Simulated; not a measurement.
Results of a calculation; reference values are marked as such.
K XVII, configuration 1s1.5 2s1.5 (fractional occupations, a model configuration). Level of theory: scalar-relativistic Kohn-Sham, revPBE, spin-unpolarised, spherical densities, point nucleus; without spin polarisation the odd electron is poorly described (a radial shooting solver on a logarithmic mesh with Libxc functionals).

Local quantities along the radius. ELF = 1/(1 + alpha^2) is the electron localisation function; alpha = (tau - tau_W)/tau_unif compares the Pauli kinetic energy density with that of the uniform gas. tau is taken from the large components.

r (bohr)	ELF	alpha
0.005056	1.000	0.00002403
0.006275	1.000	0.00003620
0.007851	1.000	0.00005691
0.009744	1.000	0.00009059
0.01209	1.000	0.0001486
0.01501	1.000	0.0002522
0.01863	1.000	0.0004452
0.02312	1.000	0.0008228
0.02869	1.000	0.001608
0.03561	1.000	0.003364
0.0442	1.000	0.007661
0.05529	1.000	0.02013
0.06862	0.997	0.05862
0.08517	0.961	0.2009
0.1057	0.605	0.8076
0.1312	0.090	3.179
0.1628	0.027	6.060
0.2021	0.117	2.743
0.2508	0.772	0.5433
0.3113	0.991	0.09421
0.3894	1.000	0.01569
0.4833	1.000	0.002755
0.5998	1.000	0.0004463
0.7444	1.000	0.00006257
0.9239	1.000	7.159e-06
1.147	1.000	6.210e-07

On this mesh the ELF has minima near r = 0.16 bohr, which separate the shells.

Run time: the run behind this took 0.05 s of wall time on one thread (processor not recorded).
